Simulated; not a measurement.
Consider the cleavage of the B–Al bond: `[CH3][Al]([Cl])[BH]S` + H–F → `FBS` + `[CH3][AlH][Cl]`.

Isolated molecules relaxed with PBE0-D4/def2-TZVP; ΔE leaves out vibrations. CBS: MP2 limit from def2 TZ/QZ plus the TZ coupled-cluster correction, frozen cores. This one scheme is used for every species. DFT in def2-TZVPP. B3LYP here is the variant with VWN-RPA as its local correlation; programs differ in this. Each species was taken in one conformer, which may not be the lowest.

```csv
level,ΔE (kcal/mol)
revPBE-D4,-31.8
ωB97M-V,-36.4
B2PLYP,-37.0
revPBE,-33.7
B3LYP,-38.0
r2SCAN0,-36.2
CCSD/def2-SVP,-40.1
CCSD/CBS(def2),-34.0
```

Question: What does CCSD(T)/CBS give? (Estimate.)

Answer: The calculation gave: -32.9 kcal/mol. The listed levels differ from it by 1.1, -3.5, -4.1, -0.8, -5.1, -3.3, -7.2, -1.1 kcal/mol.

Largest T1 diagnostic among the species: 0.014.

The D4 term adds +2.2 kcal/mol with B3LYP and +1.3 kcal/mol with PBE0; it sums over pairs of atoms, weighted by their polarisabilities, and B3LYP, whose exchange is more repulsive, gets the larger term. From BLYP to BHLYP (50 % exact exchange), in def2-TZVPP and without D4, ΔE moves by −1.4 kcal/mol.

CCSD(T)/CBS has its own doubt, a few kJ/mol and more with outer-core shells, so smaller differences from it don't rank the levels.

Wall times of runs on species here (2 to 10 atoms): CCSD(T)/def2-SVP single point (4 runs), 0.15 to 6.5 s each; PBE0-D4/def2-TZVP vibrational analysis (4 runs), 1.2 s to 4.2 min each. They ran on 2 to 4 threads of Arm Neoverse N1 (where recorded). Some hosts were shared with other jobs. The program was a development build.
